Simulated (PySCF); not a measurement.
**Computed properties of B(F)3(OH2) (BF3H2O), SMILES FB(F)F.O (of its parts, which are bonded in the computed structure), neutral, multiplicity 1**

B(F)3(OH2) (BF3H2O), SMILES FB(F)F.O (of its parts, which are bonded in the computed structure), neutral, multiplicity 1. Coordinates come from a B3LYP-D3(BJ)/def2-SVP optimisation. The values are those of a single conformer. All values are computed for the isolated molecule unless a solvent is named; none is compared with measurement here.

**Structure.** The optimised structure has Cs symmetry. All 15 harmonic modes at B3LYP-D3(BJ)/def2-SVP (PySCF) are real, so it is a minimum. With heavy atoms numbered as in [B:1]([F:2])([F:3])[F:4].[OH2:5], the shortest B–F bond is B1–F4 at 1.338 Å and the longest B1–F2 at 1.353 Å; the dative B1–O5 bond is longer than all of these.

**Vibrations.** The strongest infrared lines (harmonic, unscaled, degenerate partners summed) lie at 609 cm⁻¹ (452 km/mol, H 41 %, B 26 %, F 25 %, O 8 %), 1379 cm⁻¹ (419 km/mol, B 76 %, F 22 %), 1344 cm⁻¹ (375 km/mol, B 76 %, F 21 %). The softest mode is at 121 cm⁻¹ and the zero-point energy is 23.7 kcal/mol.

**Electronic structure.** CAM-B3LYP/def2-TZVP (PySCF) places the frontier levels at -12.54 and 0.45 eV, a gap of 12.99 eV, and gives a dipole moment of 4.45 D and a mean polarisability of 22.0 bohr³.

**Excitations.** TDDFT-CAM-B3LYP/def2-SVPD (PySCF) has S1 at 9.06 eV (137 nm, f = 0.055, bright); the most intense of the 10 singlets computed lies at 11.12 eV (f = 0.08). T1 (TDA) is at 8.61 eV. No vertical singlet excitation falls in the visible range (under 3.1 eV).

**NMR.** GIAO shifts at KT2/pcSseg-1 (PySCF) (non-relativistic, atoms alike by connectivity averaged): ¹H at 3.2 ppm against TMS; ¹⁹F at -188.2 ppm against CFCl3; ¹¹B at -7.8 ppm against BF3.
